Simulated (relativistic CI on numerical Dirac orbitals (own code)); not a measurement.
## Es70+: sensitivity of the levels to the model

Base calculation: Dirac-Coulomb-Breit CI, KLI orbitals optimised for each configuration, model QED (radiative potential, 1s self-energy scaled to tabulated hydrogen-like ionisation energies), unscaled Slater integrals.

Configuration list (outside the closed core [Ar]): 3d¹⁰4s, 3d¹⁰4p, 3d¹⁰4d, 3d¹⁰4f, 3d¹⁰5s, 3d¹⁰5p, 3d¹⁰5d, 3d¹⁰5f, 3d¹⁰5g, 3d⁹4p², 3d⁹4s², 3d⁸4s4p², 3d¹⁰6s, 3d⁹4p4d, 3d¹⁰6p, 3d¹⁰6d. Levels of other configurations are missing.

The lowest level and the first level of each name with at least 55 % of one term (blank where a level has no safe partner in the second run):

| Level | Base (eV) | Shift (eV) |
| --- | --- | --- |
| 3d¹⁰4s ²S1/2 | 0.00 | 0.00 |
| 3d¹⁰4p ²P°1/2 | 168.00 | -3.59 |
| 3d¹⁰4p ²P°3/2 | 650.78 | +0.98 |
| 3d¹⁰4d ²D3/2 | 887.95 | +2.01 |
| 3d¹⁰4d ²D5/2 | 983.62 | +3.63 |
| 3d¹⁰4f ²F°5/2 | 1229.20 | +4.50 |
| 3d¹⁰4f ²F°7/2 | 1258.74 | +5.64 |
| 3d¹⁰5s ²S1/2 | 2261.95 | +3.63 |
| 3d¹⁰5p ²P°1/2 | 2344.29 | +1.86 |
| 3d¹⁰5p ²P°3/2 | 2574.73 | +3.87 |
| 3d¹⁰5d ²D3/2 | 2689.62 | +4.41 |
| 3d¹⁰5d ²D5/2 | 2736.77 | +5.26 |
| 3d¹⁰5f ²F°5/2 | 2847.10 | +5.74 |
| 3d¹⁰5f ²F°7/2 | 2863.49 | +6.21 |
| 3d¹⁰5g ²G7/2 | 2924.46 | +6.51 |
| 3d¹⁰5g ²G9/2 | 2931.88 | +6.63 |
| 3d⁹4s² ²D5/2 | 3130.69 | +2.80 |
| 3d⁹4s² ²D3/2 | 3396.66 | +7.21 |
| 3d¹⁰6s ²S1/2 | 3399.64 | +5.02 |
| 3d¹⁰6p ²P°1/2 | 3445.55 | +4.04 |
| 3d¹⁰6p ²P°3/2 | 3573.39 | +5.11 |
| 3d¹⁰6d ²D3/2 | 3637.56 | +5.41 |

At this charge energies of transitions that change n are usually good to better than 1 %, and those within a shell (Δn = 0) to a few per cent.

(1) One thing was changed in a second run, which moved the levels as shown. Which?
A. Breit term removed
B. valence Slater integrals scaled by 0.9
C. configuration mixing switched off
D. QED terms removed

Results:

(1) A. Breit term removed. The Breit term mainly narrows fine-structure intervals, so removing it widens them.

LS names give the leading component of a level, which can be under half, so a name can repeat, a term be missing and a line seem to break the LS rules.

Time and hardware: of two timed runs behind this, the shorter took 0.39 s of wall time and the longer 0.55 s, on one thread (processor not recorded).
